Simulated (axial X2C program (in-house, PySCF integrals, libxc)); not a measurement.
## Outer orbitals of AtSe⁺ at 2.459 Å, LDA

Computed with an in-house relativistic program for diatomic molecules. Spin-free means the one-electron spin-free X2C Hamiltonian; two-component (2c) means X2C with spin–orbit coupling and atomic mean-field two-electron Coulomb and Gaunt terms, so the difference of the two also holds small scalar two-electron terms. Basis: At dyall-cv3z [12s14p10d5f1g], Se dyall-cv3z [8s9p6d4f1g] (cores contracted in-house); Gaussian nuclei, density fitting, unrestricted open shells. Masses: At 209.987 u, Se 79.917 u.

The distance is close to the 2c PBE0 minimum; the highest filled and lowest empty levels are listed.

Spin-free orbitals, state M_S = 1, Λ = 0 (beyond evenly filled blocks: π+α, π-α) (Löwdin shares):

```tsv
symmetry	occupied	ε (eV)	atomic character
σα	yes	-27.51	72% At s, 19% Se s, 5% Se p
σβ	yes	-27.11	75% At s, 15% Se s, 6% Se p
σα	yes	-24.19	68% Se s, 19% At s, 8% At p
σβ	yes	-23.33	71% Se s, 16% At s, 9% At p
σα	yes	-15.88	48% Se p, 43% At p, 5% Se s
σβ	yes	-15.49	46% Se p, 44% At p, 6% Se s
π+α	yes	-14.53	51% At p, 46% Se p
π-α	yes	-14.53	51% At p, 46% Se p
π-β	yes	-13.87	64% At p, 33% Se p
π+β	yes	-13.87	64% At p, 33% Se p
π+α	yes	-12.48	50% Se p, 46% At p
π-α	yes	-12.48	50% Se p, 46% At p
π+β	no	-11.57	63% Se p, 34% At p, 2% At d
π-β	no	-11.57	63% Se p, 34% At p, 2% At d
σα	no	-9.63	39% At p, 37% Se p, 10% At d
σβ	no	-9.22	39% Se p, 37% At p, 11% At d
```

Spinors with spin–orbit coupling (state Ω = 0):

| ω | occupied | ε (eV) | atomic character | λ mixture |
| --- | --- | --- | --- | --- |
| 1/2 | yes | -27.34 | 78% At s, 12% Se s, 6% Se p | 100% σ |
| 1/2 | yes | -23.35 | 73% Se s, 13% At s, 10% At p | 100% σ |
| 1/2 | yes | -16.49 | 72% At p, 20% Se p, 5% Se s | 58% σ, 42% π |
| 1/2 | yes | -14.45 | 54% At p, 41% Se p | 58% π, 42% σ |
| 3/2 | yes | -13.55 | 56% At p, 40% Se p | 100% π |
| 1/2 | yes | -12.10 | 82% Se p, 14% At p, 3% At d | 96% π, 4% σ |
| 3/2 | no | -11.35 | 56% Se p, 41% At p, 2% At d | 100% π |
| 1/2 | no | -9.15 | 38% At p, 38% Se p, 11% At d | 96% σ, 4% π |
| 1/2 | no | -4.07 | 57% At s, 17% Se s, 12% At d | 100% σ |
| 1/2 | no | -2.68 | 80% At p, 7% Se d, 6% At s | 71% σ, 29% π |

One partner of each degenerate Kramers or spin pair is listed.

Question: How does the gap between the highest filled and lowest empty level change from the spin-free to the 2c table?

Answer: From 0.91 to 0.75 eV at LDA, a change of -0.16 eV.

Mulliken charges and populations of the two-component result (they depend on the basis, above all on diffuse functions):

At 0.78 e (s 11.97 p 28.15 d 30.07 f 14.02), Se 0.22 e (s 7.99 p 15.72 d 10.07 f 0.01).

The state is one determinant whose occupation by symmetry is held fixed; it was picked as the lowest of a PBE0 search that is not exhaustive. Other states lie close and PBE0, whose exact exchange favours high spin, may order them wrongly; the determinant shown need not be the ground state. The nearest other spin-free determinant of the search, M_S = 0, Λ = 2, lies 0.68 eV up at the distance of the search. The 2c closed shell (π1/2)² is the Ω = 0⁺ component of the spin-free π² triplet, mixed with the ¹Σ⁺ state; no single spin-free determinant represents it.

Cost: 3 timed runs behind this (inputs of 2 atoms) took 4.2 s to 1.7 min of wall time each, on one thread of Arm Neoverse V1. The hosts were shared, so the times are rough.
